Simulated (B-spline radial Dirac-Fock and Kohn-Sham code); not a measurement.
# Core-hole lifetimes of Ac⁴⁺

System: Ac⁴⁺ in the configuration [Xe] 4f14 5d10 6s2 6p5.

The computed values come from a radial B-spline solver: a relativistic independent-particle model: LDA orbitals of the hole state, radiative multipoles to third order, Auger rates from the Coulomb interaction with a continuum orbital, Dirac-Fock energies.

Partial widths are in eV. Coster-Kronig decay leaves a hole in the same principal shell; its rates are the weakest part of the model, often 1.5 to 2.5 times too large and more for N holes. Holes without an open Auger channel, or with an unreliable SCF state, are not listed.

```
 hole  radiative   Auger  Coster-Kronig   total  fluorescence yield  lifetime (fs)
   1s       79.5    1.95              0    81.4               0.976        0.00808
   2s       2.07    2.19           11.2    15.5               0.134         0.0426
2p1/2       3.58    3.08          0.833    7.50                   ?              ?
2p3/2       3.06    4.42              0    7.48               0.409         0.0880
   3s     0.0936    1.55           17.3    18.9             0.00495         0.0348
3p1/2      0.103    1.65           12.5    14.3             0.00720         0.0461
3p3/2      0.113    2.24           7.87    10.2              0.0111         0.0644
3d3/2      0.143    3.04         0.0348    3.22              0.0443          0.204
3d5/2      0.133    3.24              0    3.37              0.0394          0.195
   4s    0.00493   0.370           12.7    13.1            0.000377         0.0503
4p1/2    0.00643   0.398           12.8    13.2            0.000488         0.0499
4p3/2    0.00454   0.447           7.59    8.04            0.000564         0.0819
4d3/2    0.00331   0.558           5.27    5.83            0.000568          0.113
4d5/2    0.00261   0.638           4.88    5.52            0.000473          0.119
4f5/2   8.21e-05  0.0772              0  0.0773             0.00106           8.52
4f7/2   7.52e-05  0.0664              0  0.0665             0.00113           9.90
```

**Question.** What are the fluorescence yield and the lifetime of the 2p1/2 hole?

**Answer.** The yield is the radiative width over the total, 0.478, and the lifetime is ħ/Γ = 0.0878 fs.
